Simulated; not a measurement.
Charge is removed step by step from the 4d5/2 level of Bh, starting from [Kr] 4d(3/2: 4, 5/2: 6) 4f14 5s2 5p6 5d10 5f14 6s2 6p6 6d5 7s2. Method: Dirac Kohn-Sham, BLYP, spin-unpolarised, spherical densities, point nucleus; open shells fill j = l - 1/2 first; computed with a radial shooting solver on a logarithmic mesh with Libxc functionals.

removed (e)	E - E(0) (eV)	eigenvalue (eV)	E minus straight line (eV)
0	0.000	-1249.9	0.000
0.25	313.69	-1259.6	-3.717
0.5	629.82	-1269.5	-4.987
0.75	948.44	-1279.6	-3.762
1	1269.6	-1289.8	0.000

Removing the whole electron costs 1269.6 eV by Delta-SCF, against 1249.9 eV from minus the eigenvalue at the starting occupation. Slater's transition state (half an electron removed) gives 1269.5 eV. Integrating minus the eigenvalue over the occupation (Janak's theorem) gives 1269.6 eV. The mean slope of the eigenvalue, de/dn, is 39.9 eV per electron.

Cost: 5 timed runs behind this took 0.18 to 0.23 s of wall time each (median 0.2 s), on one thread (processor not recorded).
